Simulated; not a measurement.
Cartesian coordinates (Å):
SMILES: C/C=C/CF
```xyz
12

C     -1.9444    -0.0454    -0.1522
C     -0.4830    -0.2981    -0.3165
C      0.4692     0.3311     0.3478
C      1.9286     0.0833     0.1882
F      2.1808    -0.9001    -0.7534
H     -2.4649    -0.9537     0.1590
H     -2.3950     0.2668    -1.0969
H     -2.1372     0.7293     0.5898
H     -0.1934    -1.0556    -1.0366
H      0.2172     1.0962     1.0773
H      2.4464     0.9899    -0.1380
H      2.3758    -0.2436     1.1314
```
Charge 0, spin multiplicity 1.

The numbers are results of frozen-core CCSD(T)/cc-pVTZ // CAM-B3LYP-D3(BJ)/def2-TZVP, not measurements.

The HF energy is -255.05506 Ha. The MP2 correlation energy is -0.92034 Ha.

**Question.** Estimate the CCSD correlation energy, the (T) correction, the total energy and the T1 diagnostic.

**Answer.** 
```yaml
CCSD correlation energy: -0.95991 Ha
"(T) correction": -0.03716 Ha
CCSD(T) total energy: -256.05213 Ha
T1 diagnostic: 0.010
```
